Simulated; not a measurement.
Task: Numerical settings for the hassium ion Hs3+, [Rn] 5f14 6d4 7s1. Method: Dirac Kohn-Sham, PBEsol, spin-unpolarised, spherical densities, finite nucleus; open shells fill j = l - 1/2 first; Fermi nuclear charge, rms radius 5.97 fm (estimated from 0.836 A^(1/3) + 0.57 fm); computed with a radial shooting solver on a logarithmic mesh with Libxc functionals. The defaults (mesh step 0.008 in ln r, mesh end at 40 bohr or more with all orbitals vanishing there, Anderson mixing 0.5 over 9 steps, residual threshold near 1e-9 with the energy settled to 1e-9 hartree or 1e-11 of itself, here a cap of 75 iterations) give E = -42849.597 hartree and 7s1/2 at -33.048 eV in 15 iterations. Run on one thread of a shared host, so times are rough (Arm Neoverse V2): 0.21 s of CPU time, 0.21 s wall, 15 iterations on 2297 mesh points. One setting is changed at a time: mesh step in ln r 0.02; mesh step in ln r 0.003; mesh step in ln r 0.03; mesh end (bohr) 5; mesh end (bohr) 20; residual threshold 0.1; residual threshold 0.001; mixing 2.5; linear mixing, mixing 0.5; linear mixing, mixing 0.8; mixing history 2; iteration cap 2. Which runs fail to converge, and which converge to a wrong energy?

Result: Not converged within the cap: linear mixing, mixing 0.8; iteration cap 2. Settings that end as converged yet miss the energy by more than 1 mhartree: mesh end (bohr) 5 (+0.0128 hartree).
